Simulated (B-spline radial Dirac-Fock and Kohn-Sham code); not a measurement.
X-ray scattering factor of As³⁺

System: arsenic as As³⁺, configuration [Ar] 3d9 4s2 4p1 (an excited configuration).

These are calculated numbers from a B-spline atomic structure program; the model is configuration-average Dirac-Fock orbitals. f₀ is the Fourier transform of the spherical electron density, S the Waller-Hartree incoherent function, and s = sin θ/λ.

```
s (Å⁻¹)      f₀       S
      0  30.000   0.000
   0.05  29.654   0.442
    0.1  28.691   1.578
   0.15  27.299   3.009
    0.2  25.692   4.419
   0.25  24.039   5.700
    0.3  22.433   6.877
   0.35  20.911   8.001
    0.4  19.474   9.095
   0.45  18.114  10.157
    0.5  16.826  11.177
    0.6  14.471  13.057
    0.7  12.443  14.725
    0.8  10.771  16.207
    0.9   9.446  17.520
      1   8.426  18.676
    1.1   7.651  19.685
    1.2   7.062  20.559
    1.4   6.235  21.981
    1.6   5.640  23.090
    1.8   5.123  23.994
      2   4.629  24.754
    2.5   3.483  26.200
      3   2.589  27.154
    3.5   1.991  27.779
      4   1.621  28.205
      5   1.251  28.763
      6   1.061  29.140
```

f₀ starts at the number of electrons, 30, and has fallen to half at s ≈ 0.58 Å⁻¹. The sum of ⟨r²⟩ over the electrons is 19.14 bohr².
